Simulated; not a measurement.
Input (CCSD(T)/aug-cc-pV(D+d)Z):
A basis named .json is the Basis Set Exchange file of that set.

Input:
```yaml
crystal:
  periodic: [false, false, false]
  atoms:
    - {symbol: P, position_ang: [-0.09000591, -0.00215091, 0.07867543]}
    - {symbol: H, position_ang: [-0.13338891, 0.02755526, -1.33512432]}
    - {symbol: H, position_ang: [1.30565829, 0.00045897, 0.31042723]}
    - {symbol: H, position_ang: [0.07975178, 1.70229304, -0.04171292]}
    - {symbol: H, position_ang: [0.09806748, -1.69804361, -0.11372140]}
basis:
  gaussian:
    orbitals: aug-cc-pV_D+d_Z.json
total_charge: -1
magnetization: {spin_polarized: false}
correlation: {method: ccsd_t, electrons: outside_noble_gas}
output: {forces: true}
```

Output:

```
Functional definition: HF
integrals: 0.04 GiB planned
659 factors; integrals over basis functions are off by at most 9.7e-4 eV
mean field: 0.13 GiB planned
mean field evaluation 1: about -9331.1630 eV, gradient 1.5e1 eV
mean field evaluation 2: about -9331.1634 eV, gradient 1.5e1 eV
mean field evaluation 4: about -9332.3554 eV, gradient 1.6e0 eV
mean field evaluation 8: about -9332.3884 eV, gradient 3.9e-3 eV
mean field evaluation 16: about -9332.3835 eV, gradient 4.5e-1 eV
mean field -9332.38838899 eV, -342.9589475753 hartree, gradient 2.8e-6 eV, S^2 0.000000; 0 other end points of the search recorded, 0 dependent functions left out
5 core orbitals not correlated
reference -9332.38838899 eV, -342.9589475753 hartree; 5, 5 occupied and 58, 58 virtual orbitals, 659 factors
densities: 0.18 GiB planned
second order -4.98342083 eV of doubles, -0.00000000 eV of singles
coupled cluster: 0.15 GiB planned
cycle   1  -5.67615548 eV  change   -6.9e-1 eV  update   7.1e-2
cycle   2  -5.92511596 eV  change   -2.5e-1 eV  update   2.5e-2
cycle   3  -5.94984241 eV  change   -2.5e-2 eV  update   1.0e-2
cycle   4  -5.94817765 eV  change    1.7e-3 eV  update   5.3e-3
cycle   5  -5.94628915 eV  change    1.9e-3 eV  update   3.2e-3
cycle   6  -5.94624962 eV  change    4.0e-5 eV  update   1.7e-3
cycle   7  -5.94666691 eV  change   -4.2e-4 eV  update   6.0e-4
cycle   8  -5.94680847 eV  change   -1.4e-4 eV  update   2.0e-4
cycle   9  -5.94680040 eV  change    8.1e-6 eV  update   6.0e-5
cycle  10  -5.94678823 eV  change    1.2e-5 eV  update   2.0e-5
cycle  11  -5.94679242 eV  change   -4.2e-6 eV  update   6.9e-6
cycle  12  -5.94679298 eV  change   -5.5e-7 eV  update   2.7e-6
perturbative correction -0.20098626 eV, -0.0073861088 hartree
the calculation of the forces begins
Total energy: -9338.53616823 eV, -343.1848742951 hartree
Atom 0 at    -0.090006    -0.002151     0.078675 Å, force    -0.070531    -0.001686     0.061652 eV/Å
Atom 1 at    -0.133389     0.027555    -1.335124 Å, force     0.032024     0.003796    -0.171091 eV/Å
Atom 2 at     1.305658     0.000459     0.310427 Å, force     0.173873     0.001125    -0.008886 eV/Å
Atom 3 at     0.079752     1.702293    -0.041713 Å, force    -0.067897     0.038202     0.060006 eV/Å
Atom 4 at     0.098067    -1.698044    -0.113721 Å, force    -0.067468    -0.041437     0.058319 eV/Å
Dipole moment:    -0.073640    -0.001760     0.064370 e Å
```

Whether it binds its extra electron was not tested at this geometry.
